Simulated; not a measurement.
Reactions of CH3Cl2FSSi, SMILES `CS[Si](F)(Cl)Cl`.

Program: an electronic-structure code. Geometries: PBE0-D4/def2-TZVP. ΔE: electronic, gas phase. CCSD(T)/CBS is the MP2 limit (def2-TZVPP, def2-QZVPP) plus CCSD(T) − MP2 in def2-TZVPP, frozen cores. This one scheme is used for every species. Open shells (•) are unrestricted, without spin–orbit coupling. Each species was taken in one conformer, which may not be the lowest.

| reaction | CCSD(T)/CBS(def2) (eV) |
| --- | --- |
| `CS[Si](F)(Cl)Cl` + CH₃SH → `CS[Si](Cl)(Cl)SC` + H–F | ? |
| `CS[Si](F)(Cl)Cl` + H–F → `CS[Si](F)(F)Cl` + HCl | -0.48 |
| `CS[Si](F)(Cl)Cl` + H₂ → `F[SiH](Cl)Cl` + CH₃SH | 0.46 |
| `CS[Si](F)(Cl)Cl` → `[CH3]`• + `F[Si]([S])(Cl)Cl`• | 3.51 |
| `CS[Si](F)(Cl)Cl` + CH₃OH → `CO[Si](F)(Cl)SC` + HCl | ? |
| `CS[Si](F)(Cl)Cl` + `O[SiH2]S` → `O[SiH2]S[Si](F)(Cl)Cl` + CH₃SH | -0.03 |
| `CS[Si](F)(Cl)Cl` + HCl → `F[Si](Cl)(Cl)Cl` + CH₃SH | -0.28 |

(1) Fill in the missing values. (Estimate.)

Largest T1 diagnostic: 0.012, for `F[Si]([S])(Cl)Cl`•.

Results:

(1) The calculation gave: `CS[Si](F)(Cl)Cl` + CH₃SH → `CS[Si](Cl)(Cl)SC` + H–F: +0.71 eV; `CS[Si](F)(Cl)Cl` + CH₃OH → `CO[Si](F)(Cl)SC` + HCl: -0.17 eV.

Wall times of runs on species here: PBE0-D4/def2-TZVP vibrational analysis (13 runs), 0.15 s to 2.9 min each. They ran on 2 to 4 threads of various AMD EPYC, Arm Neoverse and Intel Xeon processors (where recorded), plus one NVIDIA H100 GPU for one of the runs. Some shared hosts and GPUs; development build.
